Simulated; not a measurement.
Species: chlorine atom, Cl, charge 0, multiplicity 2.

Property: ionisation energy (to the triplet state of charge +1; each state is the SCF solution reached for its spin), in eV. Frozen core in correlated methods unless marked; unrestricted references for open shells; no spin-orbit coupling. Non-relativistic. CBS marks a two-point X^-3 extrapolation of the correlation energy; Hartree-Fock from the larger set. [CCSD(T)-MP2]/basis is that difference in the basis named.

Measured: 12.97 eV (NIST ASD by pymatgen's periodic table); it holds spin-orbit, relativistic and core-correlation effects that the calculations lack.

| level | program | ionisation energy (eV) | error against measurement |
|---|---|---|---|
| HF/aug-cc-pVDZ | unnamed code | 11.83 | -1.14 |
| SVWN5/def2-TZVPD | unnamed code | 13.21 | 0.24 |
| r2SCAN/def2-TZVPD | unnamed code | 13.01 | 0.04 |
| B2PLYP/def2-TZVPD | unnamed code | 12.89 | -0.08 |
| MP2/aug-cc-pV(D+d)Z | unnamed code | 12.61 | -0.36 |
| RI-MP2/aug-cc-pV(T+d)Z | unnamed code | 12.77 | -0.20 |
| RI-MP2/aug-cc-pVTZ | unnamed code | 12.77 | -0.20 |
| RI-MP2/aug-cc-pVQZ | unnamed code | 12.86 | -0.11 |
| RI-MP2/def2-TZVPPD | unnamed code | 12.73 | -0.24 |
| SCS-MP2/def2-SVPD | unnamed code | 12.64 | -0.33 |
| SCS-MP2/aug-cc-pV(T+d)Z | unnamed code | 12.77 | -0.20 |
| SCS-MP2/aug-cc-pVTZ | unnamed code | 12.76 | -0.21 |
| SCS-MP2/aug-cc-pV(Q+d)Z | unnamed code | 12.89 | -0.08 |
| SCS-MP2/aug-cc-pVQZ | unnamed code | 12.88 | -0.09 |
| CCSD/def2-SVPD | unnamed code | 12.60 | -0.37 |
| CCSD/aug-cc-pVTZ | unnamed code | 12.73 | -0.24 |
| CCSD/aug-cc-pVQZ | unnamed code | 12.84 | -0.13 |
| CCSD(T)/aug-cc-pV(Q+d)Z | unnamed code | 12.89 | -0.08 |
| RI-MP2/CBS(aug-cc-pV(T+d)Z,aug-cc-pV(Q+d)Z)+[CCSD(T)-MP2]/aug-cc-pV(Q+d)Z | unnamed code | 12.97 | 0.00 |
| CCSD(T)/CBS(def2-TZVPPD,def2-QZVPPD) | unnamed code | 12.98 | 0.01 |
| CCSD(T)/CBS(aug-cc-pV(T+d)Z,aug-cc-pV(Q+d)Z) | unnamed code | 12.99 | 0.02 |

The program is a code for electronic structure.
